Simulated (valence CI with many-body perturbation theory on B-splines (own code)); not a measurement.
# Valence orbitals of No20+

Level of theory: valence CI with perturbative core correlation (CI+MBPT): four valence electrons over a frozen Dirac-Fock core [Xe] 4f14 5d10, a basis of 8 s, 8 p, 9 d, 9 f, 6 g, 3 h, 2 i functions for each j, with the one-electron correlation potential Σ1, the two-electron term Σ2, the three-electron term Σ3, Breit, model QED; selected CI, second order for the rest, scaled by the run's own slope (own B-spline code, finite nucleus).

No measured spectrum was set against this ion. As an estimate, terms of the open shell hold to a few per cent of their energy, and close levels can change places; configurations with another count of f electrons can be misplaced by thousands of cm⁻¹. Core correlation moves these levels by up to 16000 cm⁻¹, and in measured spectra 5 to 20 % of such shifts remained as error; rates that hang on mixing are uncertain with them.

These are the spectroscopic orbitals of the CI (the correlating ones are not listed), shaped by the core and the other valence electrons. h is the expectation value of the core's Dirac-Fock operator, without the valence repulsion; Σ1 is computed up to l = 3 at one energy for each symmetry, that of its lowest orbital but kept below the first core excitation, so for empty shells it is not the orbital's own correlation shift; Breit and QED include the response of the core.

```
Orbital  h (hartree)  Σ1 (cm⁻¹)  Breit (cm⁻¹)  QED (cm⁻¹)  ⟨r⟩ (bohr)
  6s1/2      -19.106     -24607          3404        3086       1.002
  7s1/2      -11.872      -7877          1658        1465       1.611
  8s1/2      -8.1365      -3665           881         788       2.373
  6p1/2      -17.734     -24548          5283         423       1.044
  7p1/2       -11.17      -7827          2519         199       1.685
  8p1/2      -7.7326      -3757          1371         111       2.466
  6p3/2       -16.19     -21197          2119         487       1.151
  7p3/2      -10.412      -7262          1073         245       1.813
  8p3/2      -7.2952      -3572           732         140       2.618
  6d3/2      -14.126     -15751          1454        -151       1.254
  7d3/2      -9.3128      -6210           772       -77.0       1.965
  8d3/2      -6.6396      -3277           462       -45.4       2.814
  6d5/2      -13.859     -14406           825       -48.1       1.282
  7d5/2      -9.1726      -5831           447       -23.8       1.997
  8d5/2      -6.5557      -3110           280       -13.8       2.852
  5f5/2      -18.767     -22626          84.5        -478      0.7662
  6f5/2      -11.379      -9283           175        -162       1.450
  5f7/2      -18.615     -21521          -747        -357      0.7760
  6f7/2      -11.309      -9163          -138        -117       1.461
  5g7/2      -12.966                     -749        -141      0.9657
  5g9/2      -12.961                     -941        -125      0.9678
```

Among the shells of the start configuration 5f2 6s2, Σ1 is largest in size for 6s1/2, where it is 0.59 % of h.

Lowest root of each symmetry, sizes in configuration state functions:

| J | Parity | Roots | Reference | Variational | Second order | Change by selected CI (cm⁻¹) | Change by second order (cm⁻¹) |
| --- | --- | --- | --- | --- | --- | --- | --- |
| 0 | even | 3 | 29 | 9342 | 180097 | -12742 | -14 |
| 1 | even | 1 | 51 | 13158 | 330820 | -12021 | -28 |
| 2 | even | 4 | 91 | 29791 | 798278 | -10541 | -25 |
| 3 | even | 3 | 86 | 27350 | 907823 | -10209 | -47 |
| 4 | even | 5 | 96 | 36706 | 1114690 | -9765 | -33 |
| 5 | even | 1 | 72 | 18253 | 630195 | -9681 | -39 |
| 6 | even | 2 | 60 | 21551 | 656228 | -10108 | -34 |
| 0 | odd | 3 | 11 | 14855 | 203421 | -9439 | -11 |
| 1 | odd | 7 | 33 | 32990 | 474964 | -8405 | -18 |
| 2 | odd | 10 | 49 | 32047 | 678570 | -8896 | -51 |
| 3 | odd | 8 | 54 | 31350 | 781660 | -8967 | -82 |
| 4 | odd | 10 | 50 | 31941 | 872379 | -6644 | -75 |
| 5 | odd | 9 | 39 | 31311 | 817218 | -7500 | -79 |
| 6 | odd | 7 | 24 | 30269 | 815935 | -6793 | -59 |
| 7 | odd | 6 | 13 | 31630 | 821181 | -7030 | -41 |
| 8 | odd | 3 | 6 | 28371 | 377269 | -7561 | -22 |
| 9 | odd | 1 | 1 | 15103 | 356633 | -9083 | -28 |

Run time: the calculation behind this took 7.6 min of wall time on one thread of Intel Xeon at 2.3 GHz. The host was shared with other jobs.
